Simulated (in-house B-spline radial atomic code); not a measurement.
# The plutonium ion Pu⁴⁺: [Rn] 5f3 6d1 (an excited or competing configuration)

Method: Dirac-Hartree-Fock, average of configuration, Fermi nucleus of rms radius 5.8948 fm. Calculated with a radial B-spline atomic code at the basis-set limit.

Z_r = [3n² - l(l+1)]/(2<r>); Z_e = n√(-2ε); the last column is Slater's effective charge. Values are occupation-weighted means over j. An effective charge above Z reflects the relativistic contraction of the inner shells.

```
shell  electrons   ε (eV)  <r> (bohr)     Z_r    Z_e  Slater
   1s          2  -122740     0.01323  113.41  94.98   93.70
   2s          2   -23344     0.05468  109.73  82.84   89.85
   2p          6   -19660     0.05117   97.71  76.03   89.85
   3s          2    -6058      0.1424   94.83  63.30   82.75
   3p          6  -5010.2      0.1462   85.51  57.57   82.75
   3d         10  -3958.6      0.1348   77.91  51.17   72.85
   4s          2  -1646.4      0.3089   77.70  44.00   66.25
   4p          6    -1294      0.3307   69.54  39.01   66.25
   4d         10  -897.44      0.3452   60.84  32.49   54.85
   4f         14  -503.38      0.3403   52.90  24.33   43.45
   5s          2  -421.69      0.6427   58.34  27.84   36.35
   5p          6  -306.97      0.7161   50.97  23.75   36.35
   5d         10  -170.52       0.838   41.17  17.70   22.85
   6s          2  -104.03       1.387   38.93  16.59   13.70
   6p          6  -71.031       1.631   32.49  13.71   13.70
   5f          3  -54.635        1.18   26.70  10.02   15.30
   6d          1  -39.325       2.235   22.82  10.20    5.00
```

The least bound orbital is 6d5/2 at -38.95 eV, and it is also the most diffuse (<r> = 2.262 bohr).

Spin-orbit splittings of the orbital energies (j = l + 1/2 above j = l - 1/2 when positive): 2p 4266 eV, 3p 998.2 eV, 3d 198.6 eV, 4p 266.4 eV, 4d 48.99 eV, 4f 12.83 eV, 5p 64.7 eV, 5d 9.974 eV, 6p 12.86 eV, 5f 1.197 eV, 6d 0.9461 eV.

For the 1s electron the small component carries 13.4 % of the norm, the zero-frequency Breit interaction raises the level by 551.1 eV, self-energy by 382.3 eV, and vacuum polarisation lowers it by 98.31 eV.

The density falls to 0.001 bohr⁻³ at 3.573 bohr; Σ<r²> = 49.677 bohr² gives, by the non-relativistic formula and without the paramagnetism of open shells, a Langevin diamagnetic susceptibility of -39.34×10⁻⁶ cm³/mol.

Cost: the calculation behind this took 3 s (wall time) on one thread (processor not recorded).
